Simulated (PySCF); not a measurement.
GeH4O4

GeH4O4 is a small molecule, neutral, singlet. The structure, one conformer, was relaxed in the gas phase by PBE0-D3(BJ)/def2-SVP. No frequency run checks that it is a minimum.

SMILES: [OH][Ge]([OH])([OH])[OH]

Coordinates in Å:
```
O1      0.847   -0.391   -1.465
Ge2    -0.057   -0.004   -0.011
O3      0.329    1.665    0.374
O4      0.337   -0.942    1.420
O5     -1.740   -0.350   -0.371
H6      1.668    0.111   -1.518
H7      0.225    1.849    1.315
H8     -0.190   -1.747    1.475
H9     -1.944   -0.208   -1.303
```

Shieldings: GIAO PBE0/pcSseg-2. Shifts are against computed references at the same level: H TMS (σ 31.24 ppm). Core levels by delta-SCF with SCAN, pcX-2 on the ionised atom and pcseg-1 elsewhere, spin-free X2C; from the vacuum level, for chosen atoms.

**Question.** Give the NMR and core-level values of the distinct atoms.

**Answer.** 
```json
{"atoms": "O1 O3 O4 O5", "bonded to": "1 Ge + 1 H", "σ (ppm)": "285.7", "δ (ppm)": "-", "core level (eV)": "1s 538.70"}
{"atoms": "Ge2", "bonded to": "4 O", "σ (ppm)": "1345.4", "δ (ppm)": "-", "core level (eV)": "-"}
{"atoms": "H6 H7 H8 H9", "bonded to": "1 O", "σ (ppm)": "29.85", "δ (ppm)": "1.39", "core level (eV)": "-"}
```

Values are those of this one static structure; atoms that internal rotation interchanges would show their mean in an NMR spectrum.

**Question.** By CAM-B3LYP/def2-SVPD (TDDFT singlets, Tamm-Dancoff triplets, ionisation by delta-SCF), where does absorption start, and what does vertical ionisation take?

**Answer.** The lowest singlet lies at 7.43 eV (f 0.025), the strongest of the first 6 at 7.89 eV (f 0.180), the lowest triplet at 7.00 eV; vertical ionisation takes 11.95 eV.

Shieldings and excitations lack spin-orbit coupling, which matters at and next to atoms heavier than Zn.

Time and hardware: 3 timed runs behind this (inputs of 9 atoms) took 6.7 s to 2.2 min of wall time each, on one thread of Intel Xeon Platinum 8259CL. Of these: PBE0/pcSseg-2 NMR shielding, 51 s; TDDFT CAM-B3LYP/def2-SVPD, 2.2 min. Each time covers all that its run computed. The hosts were shared with other jobs.
